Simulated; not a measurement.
All-electron atom: Fm2+ in [Rn] 5f12. All-electron calculation, scalar-relativistic Kohn-Sham, exchange-only r2SCAN, spin-unpolarised, spherical densities, finite nucleus; meta-GGA in the generalised Kohn-Sham scheme; Fermi nuclear charge, rms radius 5.89 fm (estimated from 0.836 A^(1/3) + 0.57 fm). Program: a radial shooting solver on a logarithmic mesh with Libxc functionals.

Local quantities along the radius. ELF = 1/(1 + alpha^2) is the electron localisation function; alpha = (tau - tau_W)/tau_unif compares the Pauli kinetic energy density with that of the uniform gas; 4 pi r^2 rho is in e/bohr; r v_xc is r times the local exchange-correlation potential (hartree bohr, multiplicative part alone). tau is taken from the large components.

r (bohr),ELF,alpha,4 pi r^2 rho,r v_xc
0.0005034,1.000,0.01428,14.78,-0.1478
0.0005814,1.000,0.01511,17.79,-0.1565
0.0006768,1.000,0.01613,21.57,-0.1674
0.0007817,1.000,0.01728,25.79,-0.1793
0.0009027,1.000,0.01863,30.72,-0.1928
0.001051,1.000,0.02035,36.77,-0.2090
0.001214,1.000,0.02231,43.38,-0.2261
0.001402,0.999,0.02471,50.89,-0.2451
0.001619,0.999,0.02767,59.33,-0.2659
0.001885,0.999,0.03159,69.22,-0.2900
0.002176,0.999,0.03635,79.43,-0.3148
0.002513,0.998,0.04248,90.29,-0.3414
0.002926,0.997,0.05105,102.2,-0.3715
0.003379,0.996,0.06203,113.4,-0.4017
0.003903,0.994,0.07707,124.1,-0.4335
0.004543,0.990,0.09956,134.1,-0.4688
0.005247,0.983,0.1304,141.7,-0.5040
0.00606,0.970,0.1758,146.8,-0.5411
0.006998,0.944,0.2437,148.9,-0.5797
0.008147,0.889,0.3533,147.7,-0.6165
0.009409,0.794,0.5100,143.8,-0.6306
0.01087,0.651,0.7323,138.1,-0.6013
0.01265,0.487,1.027,132.2,-0.5542
0.01461,0.375,1.290,129.1,-0.5692
0.01687,0.335,1.409,130.8,-0.6504
0.01964,0.373,1.296,139.5,-0.6939
0.02268,0.475,1.050,154.2,-0.7753
0.0262,0.604,0.8098,172.6,-0.8949
0.03026,0.704,0.6489,190.0,-0.9826
0.03522,0.748,0.5807,200.8,-1.046
0.04068,0.724,0.6170,199.8,-1.081
0.04698,0.626,0.7730,188.0,-1.079
0.05469,0.464,1.075,170.8,-1.025
0.06316,0.358,1.340,160.3,-1.004
0.07294,0.375,1.292,163.1,-1.053
0.08492,0.514,0.9725,179.2,-1.301
0.09807,0.653,0.7294,194.6,-1.460
0.1133,0.701,0.6524,195.2,-1.538
0.1308,0.630,0.7661,175.6,-1.486
0.1523,0.434,1.141,145.1,-1.333
0.1759,0.319,1.463,127.4,-1.187
0.2031,0.406,1.210,130.8,-1.475
0.2364,0.612,0.7969,144.8,-1.752
0.2731,0.710,0.6390,145.3,-1.877
0.3153,0.678,0.6886,123.3,-1.776
0.3671,0.496,1.008,87.89,-1.524
0.424,0.308,1.498,62.26,-1.358
0.4896,0.335,1.410,52.52,-1.298
0.5655,0.537,0.9283,52.00,-1.641
0.6583,0.642,0.7470,49.81,-1.738
0.7603,0.598,0.8194,42.46,-1.643
0.878,0.501,0.9974,33.09,-1.519
1.022,0.440,1.129,24.77,-1.437
1.18,0.458,1.089,19.07,-1.414
1.363,0.510,0.9809,14.51,-1.386
1.587,0.531,0.9393,10.15,-1.290
1.833,0.483,1.035,6.498,-1.103
2.117,0.361,1.332,3.658,-0.8078
2.445,0.200,2.000,1.786,-0.6674
2.846,0.070,3.634,0.7104,-0.4102
3.287,0.018,7.486,0.2520,-0.3405
3.796,0.003,17.71,0.07611,-0.2499
4.419,0.000,49.33,0.01813,-0.1601
5.103,0.000,139.7,0.003969,-0.09470

On this mesh the ELF has minima near r = 0.017, 0.063, 0.18, 0.42, 1.0 bohr, which separate the shells, and maxima near 0.035 (0.75), 0.11 (0.70), 0.27 (0.71), 0.66 (0.64), 1.6 (0.53).

Run time: the calculation behind this took 0.21 s of wall time on one thread (processor not recorded).
